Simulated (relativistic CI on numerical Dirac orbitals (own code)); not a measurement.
## Slater and spin-orbit integrals, Rn XII

These numbers are calculated, not measured: Dirac-Coulomb-Breit CI, separate exchange-only KLI orbitals for each configuration, model QED (radiative potential, 1s self-energy scaled to tabulated hydrogen-like ionisation energies), unscaled Slater integrals (own radial code, finite nucleus).

Slater integrals F^k, G^k are unscaled and averaged over j, outside the closed core [Kr] 4d10 4f14; ζ comes from projecting the Hamiltonian with its Breit term on Σ l·s of the shell.

- 5s²5p⁶5d⁷: F^2(5d,5d) = 106930, F^4(5d,5d) = 73105, ζ(5d) = 16271 cm⁻¹; <r>(5d) = 0.9884, <r^2>(5d) = 1.1 (bohr units).
- 5s²5p⁶5d⁶6s: F^2(5d,5d) = 107460, F^4(5d,5d) = 73486, ζ(5d) = 16638, G^2(5d,6s) = 28314 cm⁻¹; <r>(5d) = 0.9826, <r^2>(5d) = 1.088, <r>(6s) = 1.488, <r^2>(6s) = 2.454 (bohr units).
- 5s²5p⁶5d⁶5f: F^2(5d,5d) = 107290, F^4(5d,5d) = 73362, ζ(5d) = 16547, F^2(5d,5f) = 85151, F^4(5d,5f) = 55875, G^1(5d,5f) = 101450, G^3(5d,5f) = 63571, G^5(5d,5f) = 45703, ζ(5f) = 1219.6 cm⁻¹; <r>(5d) = 0.9845, <r^2>(5d) = 1.092, <r>(5f) = 1.293, <r^2>(5f) = 1.9 (bohr units).

Problem. Give the Racah parameters of the d shell in 5s²5p⁶5d⁷.

Solution. B = F²/49 − 5F⁴/441 = 1353 cm⁻¹ and C = 35F⁴/441 = 5802 cm⁻¹.

In this model ζ of a weakly bound d, f or g electron outside closed shells comes out too small, for d by up to a factor of two or three and at times with the wrong sign; that of an outer p electron is too small as well.

Averages of the first 10 configurations, taken without configuration mixing, which lowers the lowest level and can move excited configurations by several eV; other configurations of the list can lie among them:

| Configuration | Parity | States | Average energy above the lowest level (eV) |
| --- | --- | --- | --- |
| 5s²5p⁶5d⁷ | even | 120 | 8.6 |
| 5s²5p⁶5d⁶6s | even | 420 | 59.9 |
| 5s²5p⁶5d⁶5f | odd | 2940 | 93.2 |
| 5s²5p⁵5d⁸ | odd | 270 | 105.0 |
| 5s²5p⁶5d⁵6s² | even | 252 | 114.3 |
| 5s²5p⁶5d⁶6p | odd | 1260 | 84.4 |
| 5s²5p⁴5d⁹ | even | 150 | 203.2 |
| 5s²5p⁶5d⁶5g | even | 3780 | 147.4 |
| 5s²5p⁶5d⁵6s6p | odd | 3024 | 137.5 |
| 5s5p⁶5d⁸ | even | 90 | 183.0 |

The run behind this took 1.7 s on one thread (processor not recorded).
